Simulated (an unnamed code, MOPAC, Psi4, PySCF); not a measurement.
Molecule: C3H7F, net charge 0, singlet state. SMILES: CCCF
Geometry from a B3LYP-D3(BJ)/def2-TZVP (unnamed code) optimisation:
```
C
H 1 1.0935
H 1 1.0951 2 106.65
C 1 1.5122 2 108.61 3 -115.47
H 4 1.0922 1 111.64 2 58.60
H 4 1.0936 5 109.20 1 -123.78
F 4 1.4010 5 107.07 6 -115.46
C 1 1.5260 2 110.34 3 119.82
H 8 1.0902 1 110.82 2 62.56
H 8 1.0909 9 108.05 1 121.89
H 8 1.0927 9 107.88 10 116.36
```
Charge 0, spin multiplicity 1.

Wanted: enthalpy of formation at 298 K, in kcal/mol. Terms: LANL2DZ all-electron up to Ne; non-relativistic; 6-311+G** with 5d; PM7 with its own dispersion and hydrogen-bond terms; spin-orbit terms left out; frozen cores in correlated levels; open shells spin-unrestricted; six Cartesian d functions in 6-31G* and its kin unless marked 5d; dispersion terms only where a functional's name holds one. CBS(X,Y): correlation extrapolated as X^-3; Hartree-Fock from the larger set. [CCSD(T)-MP2]/basis is that difference in the basis named. Ab initio and DFT rows: single points at B3LYP-D3(BJ) geometries (unnamed code), with unscaled harmonic terms from B3LYP/6-31G* (unnamed code) at its own minima, enthalpies of formation by atomisation with measured atoms. Semi-empirical rows: MOPAC heats of formation at their own minima for 298 K.

Measured values: CRC Handbook, as tabulated in the package chemicals; they hold spin-orbit and core effects, anharmonicity and other conformers. 

Value to compare with, the measured value: -68.3 kcal/mol.

| level | program | enthalpy of formation at 298 K (kcal/mol) | error |
|---|---|---|---|
| PM6 | MOPAC | -66.3 | 2.0 |
| PM7 | MOPAC | -63.8 | 4.5 |
| MNDO | MOPAC | -70.1 | -1.8 |
| HF/LANL2DZ | unnamed code | 224.9 | 293.2 |
| HF/6-31G* | unnamed code | 182.3 | 250.6 |
| PBE/3-21G | unnamed code | -84.1 | -15.8 |
| BP86/6-31G* (5d) | PySCF | -99.6 | -31.3 |
| B3LYP/def2-SVP | unnamed code | -70.4 | -2.1 |
| B3LYP/cc-pVDZ | unnamed code | -50.9 | 17.4 |
| PBE0/6-31G* | unnamed code | -73.9 | -5.6 |
| M06-2X/6-31G* (5d) | PySCF | -71.6 | -3.3 |
| wB97X-D/6-311+G** | Psi4 | -62.4 | 5.9 |
| B3PW91/6-31G* (5d) | PySCF | -71.1 | -2.8 |
| wB97X-V/def2-TZVPD | unnamed code | -69.3 | -1.0 |
| RI-MP2/CBS(aug-cc-pVTZ,aug-cc-pVQZ)+[CCSD(T)-MP2]/aug-cc-pVTZ | unnamed code | -69.5 | -1.2 |

Among the 13 habitual levels, HF/LANL2DZ lies farthest from the measured value (293.2 kcal/mol); 6 of 13 lie above it, and their mean absolute error is 48.9 kcal/mol, the median 5.6. One case shows no general order.

The levels are drawn from those run, B3LYP/6-31G* more often than the rest, none by its result; left out are runs that failed, that the program found above a lower state of the same kind, or whose <S^2> lies over 0.5 above the pure value.
